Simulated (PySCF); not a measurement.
Intended: C2H3O, charge -1, singlet, geometry from GFN2-xTB, CCSD/6-31G* (PySCF).

The PySCF input:
```python
from pyscf import gto, scf, cc

mol = gto.Mole()
mol.atom = '''
O     1.20222232    0.35798886    0.02041500
C    -0.02392463    0.67055660   -0.01272229
C    -0.96955705   -0.66523219   -0.00962122
H    -0.42231874   -1.62047315    0.01999328
H    -1.16981388   -0.65215053    0.25107475
H    -1.59748991   -0.65375760   -0.90861757
'''
mol.basis = '6-31g*'
mol.charge = -1
mol.spin = 0
mol.verbose = 3
mol.build()

mf = scf.RHF(mol)
mf.kernel()

mycc = cc.CCSD(mf)
mycc.kernel()
print('E(CCSD) = %.10f' % mycc.e_tot)
```

What the program printed (banner, timings and long lists left out):

```
converged SCF energy = -149.335838347937
E(CCSD) = -149.7978693992621  E_corr = -0.4620310513249308
E(CCSD) = -149.7978693993
```

**Question.** Why isn't this the intended calculation, and what should change?

**Answer.** Atom 5 was placed far too close to atom 3. The run ends without an error, but with the wrong result: -149.79787 Eh against -152.69283 Eh for the correct input (2.89 Eh). Signs: nuclear repulsion 68.09 Eh in place of 60.42 Eh. Mend: move it back to a bonding distance.
```diff
 mol.atom = '''
-O     1.20222232    0.35798886    0.02041500
-C    -0.02392463    0.67055660   -0.01272229
-C    -0.96955705   -0.66523219   -0.00962122
-H    -0.42231874   -1.62047315    0.01999328
-H    -1.16981388   -0.65215053    0.25107475
-H    -1.59748991   -0.65375760   -0.90861757
+    O     1.202222    0.357989    0.020415
+    C    -0.023925    0.670557   -0.012722
+    C    -0.969557   -0.665232   -0.009621
+    H    -0.422319   -1.620473    0.019993
+    H    -1.637080   -0.621627    0.859365
+    H    -1.597490   -0.653758   -0.908618
 '''
```
